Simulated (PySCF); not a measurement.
Computed spin Hamiltonian

Compound: C5H7O2S (doublet state).
Atom-mapped SMILES: `[CH3:1][C:2]1=[CH:3][S:4](=[O:5])(=[O:6])[CH2:7][CH:8]1` (hydrogens: H9, H10, H11 on C1; H12 on C3; H13, H14 on C7; H15 on C8)

Method used: PySCF 2.14.0, UKS B3LYP, pcH-1 on C H O S, non-relativistic, mean-field spin-orbit, GIAO. Geometry: GFN2-xTB; no solvent, vibrations or thermal averaging. Couplings are sensitive to structure, and on GFN2-xTB geometries they can be far from those on DFT ones. Stability of the SCF solution: not tested. ⟨S²⟩ is 0.774 where a pure state has 0.75.

```json
{
 "g1, g2, g3": "2.00174, 2.00225, 2.00267",
 "g_iso": "2.00222",
 "Form of g": "rhombic: the two nearest values differ by 45 % of g3 − g1",
 "⟨S²⟩": "0.7742 (exact 0.7500)",
 "α and β electrons": "35, 34",
 "Total energy": "-743.27896 Eh"
}
```

Hyperfine couplings atom by atom, in MHz; T1 to T3 are the principal values of the dipolar part:

| atom | isotope | a_iso | of which spin–orbit | T1 | T2 | T3 | Mulliken spin population |
| --- | --- | --- | --- | --- | --- | --- | --- |
| C1 | 13C | 4.7 | 0.0 | -1.1 | 0.0 | 1.1 | 0.01 |
| C2 | 13C | -45.2 | 0.0 | -26.8 | 11.6 | 15.3 | -0.24 |
| C3 | 13C | 57.7 | -0.1 | -49.2 | -47.8 | 97.0 | 0.61 |
| S4 | 33S | -8.6 | 0.0 | -1.7 | 0.2 | 1.5 | -0.03 |
| O5 | 17O | -3.6 | 0.0 | -12.1 | 5.8 | 6.3 | 0.03 |
| O6 | 17O | -3.7 | 0.0 | -12.3 | 5.8 | 6.4 | 0.03 |
| C7 | 13C | -23.7 | 0.0 | -1.7 | 0.6 | 1.1 | -0.05 |
| C8 | 13C | 56.1 | -0.1 | -53.0 | -51.3 | 104.4 | 0.67 |
| H9 | 1H | -19.1 | 0.0 | -2.1 | -0.6 | 2.8 | -0.01 |
| H10 | 1H | -10.3 | 0.0 | -1.9 | -1.3 | 3.1 | 0.00 |
| H11 | 1H | -3.6 | 0.0 | -2.1 | -1.9 | 3.9 | 0.00 |
| H12 | 1H | -41.0 | 0.0 | -23.8 | -0.9 | 24.7 | -0.03 |
| H13 | 1H | 58.7 | 0.0 | -3.6 | -2.1 | 5.8 | 0.02 |
| H14 | 1H | 61.5 | 0.0 | -3.6 | -2.1 | 5.8 | 0.02 |
| H15 | 1H | -42.8 | 0.0 | -25.4 | -0.6 | 26.0 | -0.03 |

The Mulliken spin populations are largest on C8 (+0.67), C3 (+0.61) and C2 (-0.24). The positive populations add up to 1.39 and the negative ones to -0.39, together 2S = 1. The angles at C8 add up to 360.0°, so it is planar; its axial dipolar tensor and the negative coupling of its proton fit spin in a p orbital normal to that plane.

Axes: g2 points within 9° of the C8–H15 bond and g3 points within 5° of the C3–S4 bond.

Under fast tumbling the dipolar parts average out, and these isotropic splittings remain: 2 × 1H (H13/H14, I = 1/2, 3 lines) with 2.14 mT, 1 × 1H (H15, I = 1/2, 2 lines) with 1.53 mT, 1 × 1H (H12, I = 1/2, 2 lines) with 1.46 mT and 3 × 1H (H9/H10/H11, I = 1/2, 4 lines) with 0.39 mT.

Means are taken over nuclei equivalent by connectivity, which assumes that they swap fast. The three 1H nuclei of mean -11.0 MHz run from -19.1 to -3.6 MHz in the frozen geometry.

The 33S coupling of S4 (-8.6 MHz) shows only in satellite lines or after enrichment, since that isotope makes up about 0.76 % of natural sulfur.

The 13C coupling of C3 (57.7 MHz) shows only in satellite lines or after enrichment, since that isotope makes up about 1.07 % of natural carbon.

The PySCF run behind this (15 atoms in its input) took 1.7 min of wall time on one thread of Arm Neoverse V1, with a peak memory of 0.97 GiB. The host was shared with other jobs, which can slow a run.
